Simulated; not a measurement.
A set of 12 reactions (carbene extrusion), with CCSD(T)/CBS values in kJ/mol:

```json
{"reaction": "`[CH3][GeH]([CH3])[SH]` → `[CH2]` (triplet) + `[CH3][GeH2][SH]`", "ΔE": "473.6"}
{"reaction": "`CSCCS` → `[CH2]` (triplet) + `SCCS`", "ΔE": "431.7"}
{"reaction": "`CSCCS` → `[CH2]` (triplet) + `CSCS`", "ΔE": "439.4"}
{"reaction": "`CB(F)CO` → `[CH2]` (triplet) + `CB(O)F`", "ΔE": "229.4"}
{"reaction": "`O[SiH](F)CF` → `[CH2]` (triplet) + `O[SiH](F)F`", "ΔE": "201.1"}
{"reaction": "`C[Si](C)(C)[AlH2]` → `C[SiH](C)[AlH2]` + `[CH2]` (triplet)", "ΔE": "474.0"}
{"reaction": "`[CH3][SnH]([F])[I]` → `[CH2]` (triplet) + `[F][SnH2][I]`", "ΔE": "482.3"}
{"reaction": "`CB(F)C[SiH3]` → `CB(F)[SiH3]` + `[CH2]` (triplet)", "ΔE": "524.2"}
{"reaction": "`Cc1cccc(O)c1C` → `[CH2]` (triplet) + `Cc1ccccc1O`", "ΔE": "440.3"}
{"reaction": "`Cc1cccc(O)c1C` → `[CH2]` (triplet) + `Cc1cccc(O)c1`", "ΔE": "442.8"}
{"reaction": "`C[SiH2][SiH2]N` → `[CH2]` (triplet) + `N[SiH2][SiH3]`", "ΔE": "473.3"}
{"reaction": "`CNC(=O)[SiH3]` → `[CH2]` (triplet) + `NC(=O)[SiH3]`", "ΔE": "415.5"}
```

Calculated with an electronic-structure code (gas phase, PBE0-D4/def2-TZVP geometries, no zero-point term in ΔE). CCSD(T)/CBS adds triple-zeta CCSD(T) − MP2 to the extrapolated MP2 energy (def2 sets, frozen cores). This one scheme is used for every species. DFT in def2-TZVPP. B3LYP here is the variant with VWN-RPA as its local correlation; programs differ in this. Triplets are unrestricted, without spin–orbit coupling. Elements past krypton have def2 core potentials. For Ge, I, Sn outer-core shells are correlated without core-valence functions, which leaves a few kJ/mol of doubt a bond. Scalar relativity is left out up to krypton. One conformer a species, not always the lowest.

(1) Give the mean, mean absolute and largest difference (level minus CCSD(T)/CBS, kJ/mol) for: PBE-D4, r2SCAN-D4, PBE0-D4, ωB97X-V, PBE, r2SCAN, PBE0, B3LYP, HF/def2-TZVPP, SCS-MP2/def2-TZVPP, CCSD/def2-TZVPP, HF/def2-QZVPP, SCS-MP2/def2-QZVPP, CCSD/CBS(def2). (An estimate is asked.)

The largest T1 diagnostic in the set is 0.016, for `NC(=O)[SiH3]` (customary mark 0.02).

CCSD(T)/CBS is a level of theory with its own doubt, and the functionals carry their triple-zeta basis error, so these figures describe this set and don't rank the functionals.

## Answers

(1) The calculation gave: 
```
             level    mean  mean absolute  largest
            PBE-D4     7.5            8.1     28.4
         r2SCAN-D4   -22.2           22.2    -28.1
           PBE0-D4    -1.9            4.2     11.0
           ωB97X-V    10.3           10.3     23.9
               PBE     0.1            5.8     22.6
            r2SCAN   -24.3           24.3    -29.8
              PBE0    -8.3            9.3    -15.5
             B3LYP   -19.1           19.1    -25.3
     HF/def2-TZVPP  -153.0          153.0   -162.0
SCS-MP2/def2-TZVPP     1.4            1.8      5.0
   CCSD/def2-TZVPP   -23.8           23.8    -27.1
     HF/def2-QZVPP  -153.2          153.2   -162.0
SCS-MP2/def2-QZVPP     9.3            9.3     13.2
    CCSD/CBS(def2)   -12.1           12.1    -13.6
```

Wall times of runs on species here (3 to 19 atoms): PBE-D4/def2-TZVPP single point (23 runs), 0.5 to 7 s each on 2 to 4 threads, plus one NVIDIA H100 GPU for 3 of the runs; r2SCAN-D4/def2-TZVPP single point (23 runs), 0.91 to 12 s each on 2 to 4 threads, plus one NVIDIA H100 GPU for 3 of the runs; wB97X-V/def2-TZVPP single point (23 runs), 0.96 to 15 s each on 2 to 4 threads, plus one NVIDIA H100 GPU for 3 of the runs; CCSD(T)/def2-QZVPP single point (4 runs), 5.5 to 30 s each on 2 threads, plus one NVIDIA H100 GPU for 3 of the runs; PBE0-D4/def2-TZVP relaxation (23 runs), 2.4 to 54 s each on 2 to 4 threads, plus one NVIDIA H100 GPU for 4 of the runs; PBE0-D4/def2-TZVP vibrational analysis (20 runs), 1.9 s to 5.8 min each on 2 to 4 threads, plus one NVIDIA H100 GPU for 2 of the runs. They ran on various AMD EPYC, Arm Neoverse and Intel Xeon processors (where recorded). Some hosts and some GPUs were shared with other jobs. The program was a development build.
